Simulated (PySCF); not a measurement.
B(H)2(F)(NH3) (BFH₅N), SMILES BF.N (of its parts, which are bonded in the computed structure), neutral, multiplicity 1. Atoms are numbered in the order given.

```xyz
8

B      0.6492    -0.2647     0.0000
H      1.2974    -0.2320     1.0229
H      1.2974    -0.2320    -1.0229
F     -0.3754    -1.2201     0.0000
N     -0.1911     1.1857     0.0000
H     -0.7852     1.2452    -0.8232
H      0.4457     1.9774     0.0000
H     -0.7852     1.2452     0.8232
```
Charge 0, spin multiplicity 1.

The structure is a stationary point at B3LYP-D3(BJ)/def2-TZVP.

These are r2SCAN/def2-TZVPD (PySCF) values and carry that method's errors.

Symmetry labels are those of the subgroup Cs that the program uses (full group Cs).

Computed valence orbital energies around the gap with their symmetry:
```
orbital  symmetry  energy (eV)
-------  --------  -----------
HOMO−7         A'       -14.32
HOMO−6         A"       -14.28
HOMO−5         A'       -13.38
HOMO−4         A'       -10.77
HOMO−3         A"        -9.60
HOMO−2         A'        -9.57
HOMO−1         A'        -7.75
HOMO           A"        -6.35
LUMO           A'        -0.44
LUMO+1         A'         1.42
LUMO+2         A"         1.57
LUMO+3         A'         1.57
```
